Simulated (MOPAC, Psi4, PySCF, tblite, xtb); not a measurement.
Dimer C2H6Cl2Si ··· H2 (SMILES C[Si](C)(Cl)Cl and [H][H]) at R = 4.06 Å between the centres of mass, closest contact 2.83 Å (lowest of the rigid-body minima from ten starts at GFN2-xTB). Geometry in Å and degrees:

```
Si
C 1 1.8549
H 2 1.0902 1 110.67
H 2 1.0917 3 108.47 1 -121.07
H 2 1.0917 3 108.47 4 -117.85
C 1 1.8549 2 114.31 3 179.72
H 6 1.0902 1 110.67 2 179.97
H 6 1.0917 7 108.47 1 -121.10
H 6 1.0917 7 108.46 8 -117.85
Cl 1 2.0697 2 108.63 3 -58.80
Cl 1 2.0698 2 108.64 3 58.19
H 9 2.8347 6 127.44 7 -106.72
H 12 0.7438 9 114.15 6 -163.01
```

- GFN2-xTB (tblite)
- SAPT0/jun-cc-pVDZ, frozen core (Psi4)
- PBE0/def2-TZVP, counterpoise-corrected (Psi4)
- PBE0-D3(BJ)/def2-TZVP, counterpoise-corrected (Psi4)
- PBE/def2-TZVP, counterpoise-corrected (Psi4)
- PBE-D3(BJ)/def2-TZVP, counterpoise-corrected (Psi4)
- wB97X-D/def2-TZVP, counterpoise-corrected (Psi4)
- HF/aug-cc-pVTZ, counterpoise-corrected (Psi4)
- MP2/aug-cc-pVTZ = DF-MP2/aug-cc-pVTZ, frozen core, counterpoise-corrected (Psi4 1.11)
- SCS-MP2/aug-cc-pVTZ = DF-SCS-MP2/aug-cc-pVTZ, frozen core, counterpoise-corrected (Psi4)
- AM1, restricted, heats of formation (MOPAC)
- PM6, restricted, heats of formation (MOPAC)
- GFN1-xTB (xtb)
- RKS-B3LYP/6-31G* = restricted B3LYP/6-31G*, spherical d, no counterpoise correction (PySCF 2.14.0)
- RHF/STO-3G = restricted Hartree-Fock/STO-3G, no counterpoise correction (PySCF)
- RHF/LANL2DZ = restricted Hartree-Fock/LANL2DZ, with its core potentials past Ne, no counterpoise correction run with PySCF 2.14.0
- RKS-B3LYP/6-311+G** = PySCF with restricted B3LYP/6-311+G**, spherical d, no counterpoise correction

Question: What interaction energy does each level give?

Answer: 
```tsv
method	E_int / kcal/mol
PBE-D3(BJ)/def2-TZVP	-0.93
PBE0-D3(BJ)/def2-TZVP	-0.83
GFN2-xTB	-0.76
wB97X-D/def2-TZVP	-0.65
MP2/aug-cc-pVTZ	-0.58
SCS-MP2/aug-cc-pVTZ	-0.32
PM6	-0.28
GFN1-xTB	-0.27
PBE/def2-TZVP	-0.26
PBE0/def2-TZVP	-0.19
SAPT0/jun-cc-pVDZ	-0.13
AM1	0.01
RHF/STO-3G	0.20
RKS-B3LYP/6-31G*	0.27
RKS-B3LYP/6-311+G**	0.32
RHF/LANL2DZ	0.32
HF/aug-cc-pVTZ	0.54
```
